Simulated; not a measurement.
Polarisability of the polonium ion Po+, [Hg] 6p3, at imaginary frequency. Calculated with a radial shooting solver on a logarithmic mesh with Libxc functionals: scalar-relativistic Kohn-Sham, LDA (Slater exchange, Perdew-Wang correlation), spin-unpolarised, spherical densities, finite nucleus; Fermi nuclear charge, rms radius 5.5628 fm. Response by self-consistent Sternheimer equations with the Hartree and adiabatic LDA kernel, the relativistic mass of each level held fixed and spin-orbit coupling left out.

| w (hartree) | alpha1(iw) (bohr^3) |
|---|---|
| 0.00266 | 26.53 |
| 0.0143 | 26.50 |
| 0.0360 | 26.33 |
| 0.0697 | 25.80 |
| 0.118 | 24.56 |
| 0.186 | 22.25 |
| 0.280 | 18.76 |
| 0.413 | 14.52 |
| 0.605 | 10.31 |
| 0.892 | 6.804 |
| 1.35 | 4.226 |
| 2.12 | 2.430 |
| 3.59 | 1.200 |
| 6.94 | 0.4473 |
| 17.5 | 0.1054 |

Static values: alpha1 = 26.53 bohr^3 (3.931 angstrom^3; uncoupled 42.36).

The calculation behind this took 1.1 s (wall time) on one thread (processor not recorded).
